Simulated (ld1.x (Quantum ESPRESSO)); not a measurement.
Pseudopotential generation for O (Z = 8): PAW, PBE, non-relativistic.

The input file (ld1.x (Quantum ESPRESSO) 7.5):

```
&input
   title='O', zed=8., rel=0, dft='PBE', iswitch=3,
   config='[He] 2s2 2p4',
   nld=2, rlderiv=2.35, eminld=-4.0, emaxld=5.0, deld=0.02
 /
 &inputp
   pseudotype=3, lpaw=.true., tm=.true., lloc=-1, rcloc=2.10,
   nlcc=.true., new_core_ps=.true., rcore=0.65,
   which_augfun='BESSEL', rmatch_augfun=0.50,
   file_pseudopw='O.UPF', file_wfcaegen='ae.wfc', file_wfcncgen='nc.wfc', file_beta='beta', file_chi='chi', file_wfcusgen='us.wfc'
 /
4
2S  1  0   2.00   0.00  0.50  0.65  0.0
2S  1  0   0.00  -1.05  0.50  0.65  0.0
2P  2  1   4.00   0.00  1.75  2.15  0.0
2P  2  1   0.00   0.20  1.75  2.15  0.0
 &test
   configts(1)='2s2 2p4'
 /
```

Command:

```bash
ld1.x < O.in > O.out
```

The program printed (shortened: banner, matrices, multipoles, cross overlaps and the repeated all-electron block are left out):

```
Program LD1 v.7.5
     --------------------------- All-electron run ----------------------------

     O

     atomic number is  8.00
     dft =PBE   lsd =0 sic =0 latt =0  beta=0.20 tr2=1.0E-14
     Exchange-correlation= PBE
                           (   1   4   3   4   0   0   0)
     mesh =1095 r(mesh) =  99.04343 a.u. xmin = -7.00 dx = 0.01250
     1 Ry =  13.60569312 eV

     n l     nl                  e(Ry)          e(Ha)          e(eV)
     1 0     1S 1( 2.00)       -37.7973       -18.8987      -514.2589
     2 0     2S 1( 2.00)        -1.7577        -0.8788       -23.9147
     2 1     2P 1( 4.00)        -0.6643        -0.3321        -9.0378

     final scf error:  2.6E-15 reached in  35 iterations

     Etot =    -149.891029 Ry,     -74.945514 Ha,   -2039.371339 eV

     Ekin =     149.468684 Ry,      74.734342 Ha,    2033.625046 eV
     Encl =    -355.645076 Ry,    -177.822538 Ha,   -4838.797771 eV
     Eh   =      72.821016 Ry,      36.410508 Ha,     990.780400 eV
     Exc  =     -16.535652 Ry,      -8.267826 Ha,    -224.979012 eV

     normalization and overlap integrals

     s(1S/1S) =  1.000000  <r> =   0.1997  <r2> =    0.0539  r(max) =   0.1298
     s(2S/2S) =  1.000000  <r> =   1.1407  <r2> =    1.5839  r(max) =   0.8677
     s(2P/2P) =  1.000000  <r> =   1.2656  <r2> =    2.1371  r(max) =   0.8151

     ------------------------ End of All-electron run ------------------------

     --------------------- Generating PAW atomic setup --------------------

      Generating local potential from pseudized AE potential:
      Matching radius rcloc =   2.1000

      Local pseudo, rcloc= 2.108 Estimated cut-off energy=     5.57 Ry

      Computing core charge for nlcc:

       r > 0.65 : true rho core
      Core charge pseudized with two Bessel functions
      Integrated core pseudo-charge :   0.28
      Wfc-us  2S rcutus= 0.651  Estimated cut-off energy=    97.57 Ry
      Wfc-us  2S rcutus= 0.651  Estimated cut-off energy=    98.45 Ry
      Wfc-us  2P rcutus= 2.161  Estimated cut-off energy=    17.40 Ry
      Wfc-us  2P rcutus= 2.161  Estimated cut-off energy=    32.75 Ry

     Required augmentation: BESSEL   radius:    0.500000
     Suggested rho cutoff for augmentation: 217.43 Ry

     Estimated PAW energy =  -41.130283 Ryd

     ------------------- End of pseudopotential generation -------------------

     Computing logarithmic derivative in   2.34393
     Computing logarithmic derivative in   2.34393
     Computing the partial wave expansion
     R is outside the sphere for l=    0 j= 0.00
     R is outside the sphere for l=    0 j= 0.00
     R is outside the sphere for l=    1 j= 0.00
     R is outside the sphere for l=    1 j= 0.00

     ---------------------- Testing the pseudopotential ----------------------

     O

     atomic number is  8.00   valence charge is  6.00
     dft = SLA  PW   PBX  PBC   lsd =0 sic =0 latt =0  beta=0.20 tr2=1.0E-14
     mesh =1095 r(mesh) =  99.04343 xmin = -7.00 dx = 0.01250

     n l     nl             e AE (Ry)        e PS (Ry)    De AE-PS (Ry)
     1 0     2S   1( 2.00)       -1.75770       -1.75770        0.00000
     2 1     2P   1( 4.00)       -0.66426       -0.66426        0.00000

     eps = 8.2E-16  iter =  1

     Etot =    -149.891029 Ry,     -74.945514 Ha,   -2039.371339 eV
     Etotps =   -41.130283 Ry,     -20.565142 Ha,    -559.606015 eV

     Ekin =      33.158269 Ry,      16.579135 Ha,     451.141237 eV
     Encl =     -85.097643 Ry,     -42.548821 Ha,   -1157.812413 eV
     Ehrt =      27.344742 Ry,      13.672371 Ha,     372.044173 eV
     Ecxc =     -16.535652 Ry,      -8.267826 Ha,    -224.979012 eV
     (Ecc =      -0.395969 Ry,      -0.197985 Ha,      -5.387434 eV)

     ---------------------- End of pseudopotential test ----------------------
```

Generation and configuration tests took about 2.4 s on one core of a shared server CPU.
